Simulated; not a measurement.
Born–Oppenheimer molecular dynamics of C3H13AlSi (18 atoms, charge 0, multiplicity 1). It starts at the highest image of a converged band. Of that band: A structure lower than the last end lies on the path between it and the top, so the climb from that side starts below the end, which may itself be a saddle point or a shallow side well. A vibrational analysis at the climbing image gives one clearly imaginary mode, 862i cm⁻¹: a first-order saddle point.

The calculation used RKS LDA/6-31G*.

```
ensemble                      : NVE (velocity Verlet)
time step                     : 0.5 fs
steps asked                   : 200
starting velocities drawn for : 100 K
seed                          : 8246
```

First frame:

```xyz
18
Properties=species:S:1:pos:R:3
Al 0.145 0.011 -0.114
H -0.110 -0.313 1.573
C 2.030 -0.278 -0.515
H 2.250 -1.349 -0.673
H 2.341 0.265 -1.427
H 2.665 0.075 0.318
C -1.557 -0.229 -1.058
H -1.679 -1.303 -1.302
H -2.373 0.006 -0.345
C -1.684 0.618 -2.317
H -2.652 0.461 -2.833
H -1.607 1.700 -2.096
H -0.889 0.389 -3.054
Si -0.034 2.510 0.572
H 1.032 3.165 1.407
H 0.143 3.025 -0.839
H -1.372 3.014 1.041
H -0.084 0.802 1.395
```

Q: How far do the bonds stretch over the last three quarters of this one trajectory? (Pairs bonded in most of those frames.)

A: 
| bond | mean (Å) | spread (Å) | shortest | longest |
| --- | --- | --- | --- | --- |
| Al1–C3 | 1.957 | 0.038 | 1.89 | 2.01 |
| Al1–C7 | 1.964 | 0.057 | 1.86 | 2.04 |
| Al1–Si14 | 2.438 | 0.068 | 2.33 | 2.56 |
| H2–H18 | 0.775 | 0.014 | 0.76 | 0.84 |
| C3–H4 | 1.106 | 0.016 | 1.08 | 1.13 |
| C3–H5 | 1.109 | 0.005 | 1.10 | 1.12 |
| C3–H6 | 1.108 | 0.012 | 1.09 | 1.13 |
| C7–H8 | 1.108 | 0.022 | 1.07 | 1.14 |
| C7–H9 | 1.106 | 0.010 | 1.09 | 1.12 |
| C7–C10 | 1.533 | 0.008 | 1.52 | 1.55 |
| C10–H11 | 1.112 | 0.027 | 1.07 | 1.15 |
| C10–H12 | 1.110 | 0.013 | 1.09 | 1.14 |
| C10–H13 | 1.112 | 0.006 | 1.10 | 1.13 |
| Si14–H15 | 1.511 | 0.032 | 1.46 | 1.56 |
| Si14–H16 | 1.512 | 0.014 | 1.49 | 1.53 |
| Si14–H17 | 1.510 | 0.006 | 1.50 | 1.52 |

Mean temperature of the second half: 191 K. The conserved energy stayed within 0.08 meV per atom of its start (net change 0.03 meV per atom), so the integration is sound. The kinetic energy rose, since the run started high on the potential surface and went downhill. It ends in pieces (C3H11AlSi + H2), so much of that is their flight and rotation, not heat. A run of 0.1 ps of so small a system gives no equilibrium averages. The orbitals stay closed-shell, which can raise the energy where a bond breaks towards radicals; this wasn't checked here.

Run time: 14 min on 2 threads of Intel(R) Xeon(R) Processor @ 2.50GHz (Skylake/Cascade Lake), with other jobs on the host, peak memory 0.17 GiB.
